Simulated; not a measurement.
Values are calculated unless marked as measured or tabulated.
Species: the nickel ion Ni5+. Configuration: [Ar] 3d5 (the NIST ground configuration).

Code: a radial shooting solver on a logarithmic mesh with Libxc functionals. Model: non-relativistic Kohn-Sham, PBE, spin-polarised, spherical densities, point nucleus; open shells are filled with parallel spins first.

Energy parts (hartree):
total: -1500.86722
kinetic: 1499.91833
electron-nucleus: -3506.52529
Hartree: 566.04600
exchange-correlation: -60.30625

Orbitals (lengths in bohr, moments of r in powers of bohr):
[
 {"orbital": "1s down", "occ.": "1", "eigenvalue (hartree)": "-301.8067", "<1/r>": "27.51", "<r^4>": "0.00004141"},
 {"orbital": "1s up", "occ.": "1", "eigenvalue (hartree)": "-301.8064", "<1/r>": "27.51", "<r^4>": "0.00004141"},
 {"orbital": "2s up", "occ.": "1", "eigenvalue (hartree)": "-38.83298", "<1/r>": "5.943", "<r^4>": "0.009192"},
 {"orbital": "2s down", "occ.": "1", "eigenvalue (hartree)": "-38.69364", "<1/r>": "5.958", "<r^4>": "0.009094"},
 {"orbital": "2p up", "occ.": "3", "eigenvalue (hartree)": "-34.31618", "<1/r>": "5.902", "<r^4>": "0.006714"},
 {"orbital": "2p down", "occ.": "3", "eigenvalue (hartree)": "-34.21311", "<1/r>": "5.915", "<r^4>": "0.006621"},
 {"orbital": "3s up", "occ.": "1", "eigenvalue (hartree)": "-7.25120", "<1/r>": "1.947", "<r^4>": "0.5785"},
 {"orbital": "3s down", "occ.": "1", "eigenvalue (hartree)": "-6.98806", "<1/r>": "1.930", "<r^4>": "0.5972"},
 {"orbital": "3p up", "occ.": "3", "eigenvalue (hartree)": "-5.85309", "<1/r>": "1.840", "<r^4>": "0.6982"},
 {"orbital": "3p down", "occ.": "3", "eigenvalue (hartree)": "-5.59285", "<1/r>": "1.820", "<r^4>": "0.7323"},
 {"orbital": "3d up", "occ.": "5", "eigenvalue (hartree)": "-3.50556", "<1/r>": "1.600", "<r^4>": "1.148"},
 {"orbital": "3d down", "occ.": "0", "eigenvalue (hartree)": "-3.24569", "<1/r>": "1.570", "<r^4>": "1.313"}
]

The highest occupied level is 3d up at -95.391 eV. Virial ratio -V/T = 2.00063. The density falls to 0.001 e/bohr^3 at r = 2.27 bohr. The electron density at the nucleus is 1.496e+04 e/bohr^3. Spin moment in Bohr magnetons: 5. For comparison, the ionisation energy in NIST's Atomic Spectra Database is 108 eV (semi-empirical). In exact Kohn-Sham theory the highest level is minus the ionisation energy, but local and semilocal functionals leave it too shallow, through self-interaction and a potential that decays too fast; potentials with the right tail come closer. The spin density at the nucleus is -1.343 e/bohr^3 (1s -0.053, 2s -3.266, 3s 1.977), a Fermi contact field of -70.4 T. Summed over all electrons, <r^2> = 9.408 bohr^2, which gives a Langevin (diamagnetic) susceptibility term of -7.45 x 10^-6 cm^3/mol.

Run time: the calculation behind this took 0.12 s on one thread (processor not recorded).
